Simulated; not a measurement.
Nudged elastic band run: C$_{2}$H$_{8}$BN

The input (input.yaml):

```yaml
crystal:
  periodic: [false, false, false]
  atoms:
    - { symbol: B, position_ang: [-0.115601, 1.592083, 0.021454] }
    - { symbol: "N", position_ang: [-0.008978, 0.193502, 0.005028] }
    - { symbol: C, position_ang: [-0.583269, -0.67246, 1.035542] }
    - { symbol: C, position_ang: [0.689321, -0.551081, -1.043704] }
    - { symbol: H, position_ang: [0.390637, 2.223582, -0.875087] }
    - { symbol: H, position_ang: [-0.713041, 2.118717, 0.92964] }
    - { symbol: H, position_ang: [-1.315226, -1.376848, 0.593939] }
    - { symbol: H, position_ang: [-1.090071, -0.05897, 1.793767] }
    - { symbol: H, position_ang: [0.206204, -1.273672, 1.527442] }
    - { symbol: H, position_ang: [0.000172, -1.253294, -1.55242] }
    - { symbol: H, position_ang: [1.097339, 0.149952, -1.785503] }
    - { symbol: H, position_ang: [1.519512, -1.146712, -0.616099] }
basis:
  gaussian: { orbitals: "6-31G*" }
hamiltonian:
  xc: revpbe
  dispersion: d4
neb:
  order_check: false
  images: 1
  f_tol: 0.05
  max_iterations: 60
  initial_path: idpp
  climbing: false
  final_atoms:
    - { symbol: B, position_ang: [0.05923348, 1.58993665, 0.14106065] }
    - { symbol: "N", position_ang: [0.01310874, 0.19339852, 0.02007867] }
    - { symbol: C, position_ang: [-0.75271155, -0.67047093, 0.91959593] }
    - { symbol: C, position_ang: [0.72539622, -0.55142222, -1.0190424] }
    - { symbol: H, position_ang: [-0.56303891, 2.11660738, 1.03249932] }
    - { symbol: H, position_ang: [0.71979982, 2.22006643, -0.65005638] }
    - { symbol: H, position_ang: [-1.51002861, -1.25066972, 0.35675431] }
    - { symbol: H, position_ang: [-1.26176884, -0.05719414, 1.6764589] }
    - { symbol: H, position_ang: [-0.08731499, -1.39407635, 1.43001747] }
    - { symbol: H, position_ang: [1.43866878, -1.26936681, -0.56877005] }
    - { symbol: H, position_ang: [0.01654475, -1.12993371, -1.64338447] }
    - { symbol: H, position_ang: [1.27911011, 0.1479239, -1.66121296] }
```

Command:

```bash
$ dft run input.yaml --threads 1 --pin off --max-ram 2048MiB --backend cpu --events-out ev --progress --plain --runs-dir out
```

Output, in part (warnings, iteration lines, the closing report on the highest movable image, with atoms numbered from 0):

```
NEB end point (image 0): max|allowed force component| = 9.647e-3 eV/Å (the criterion of neb.relax_end_points is 1.000e-2)
NEB end point (image 2): max|allowed force component| = 2.264e-3 eV/Å (the criterion of neb.relax_end_points is 1.000e-2)
NEB iter   1: max|band force component| = 3.129e0 eV/Å  barrier→ = 2.0607 eV  barrier← = 2.0607 eV  Δτ_max = 0.1323 Å  (79 SCF iters)
NEB iter   2: max|band force component| = 9.647e-1 eV/Å  barrier→ = 1.8583 eV  barrier← = 1.8583 eV  Δτ_max = 0.0582 Å  (28 SCF iters)
NEB iter   3: max|band force component| = 2.403e-1 eV/Å  barrier→ = 1.8050 eV  barrier← = 1.8050 eV  Δτ_max = 0.0142 Å  (28 SCF iters)
NEB iter   4: max|band force component| = 1.194e-1 eV/Å  barrier→ = 1.8031 eV  barrier← = 1.8031 eV  Δτ_max = 0.0117 Å  (30 SCF iters)
NEB iter   5: max|band force component| = 2.545e-2 eV/Å  barrier→ = 1.8022 eV  barrier← = 1.8022 eV  Δτ_max = 0.0000 Å  (57 SCF iters)
Total energy: -4368.82448218 eV, -160.5513384245 hartree
Atom 0 at     0.222457     1.530270     0.313246 Å, force     0.008127    -0.009329    -0.005957 eV/Å
Atom 1 at     0.035938     0.113506     0.019150 Å, force    -0.025312     0.011107     0.019236 eV/Å
Atom 2 at    -1.101862    -0.585561     0.587411 Å, force     0.005390     0.006819    -0.016395 eV/Å
Atom 3 at     0.961131    -0.612413    -0.831483 Å, force     0.014874     0.008421     0.005032 eV/Å
Atom 4 at    -0.273523     2.400005    -0.389593 Å, force    -0.011812    -0.003644     0.011078 eV/Å
Atom 5 at     0.881390     1.902359     1.274283 Å, force     0.020547    -0.000594    -0.017295 eV/Å
Atom 6 at    -1.786771    -0.992393    -0.189173 Å, force    -0.004470    -0.004164    -0.002012 eV/Å
Atom 7 at    -1.700098     0.108296     1.207179 Å, force    -0.005614    -0.004169    -0.000300 eV/Å
Atom 8 at    -0.798286    -1.425045     1.251328 Å, force    -0.003006    -0.002725     0.000821 eV/Å
Atom 9 at     0.624470    -1.659689    -0.921085 Å, force    -0.003003    -0.005620     0.002594 eV/Å
Atom 10 at     1.015864    -0.198524    -1.862681 Å, force     0.003302     0.000509     0.005401 eV/Å
Atom 11 at     1.996290    -0.636012    -0.424583 Å, force     0.000977     0.003390    -0.002203 eV/Å
Dipole moment:    -0.051227    -0.224022    -0.032100 e Å
```

The forces met the threshold. The dihedral H6–B1–N2–C4 jumps by 90° between images 0 and 1, so the path isn't resolved there. Neighbouring images differ by up to 1.8 eV, so the band resolves the path poorly. No image climbed, so the highest image needn't sit at the top of the path. So few images can step over the top or miss a turn of the path.

Final band (atoms are numbered from 1 in the order of the input):

```csv
image,path coordinate (Å),energy (kJ/mol),dihedral H6–B1–N2–C4 (°)
0,0.00,0.0,180
1,2.60,173.9,-90
2,5.20,0.0,0
```

Run time: 16 s on 1 thread of Arm Neoverse V2, on a shared host, peak memory 0.11 GiB.
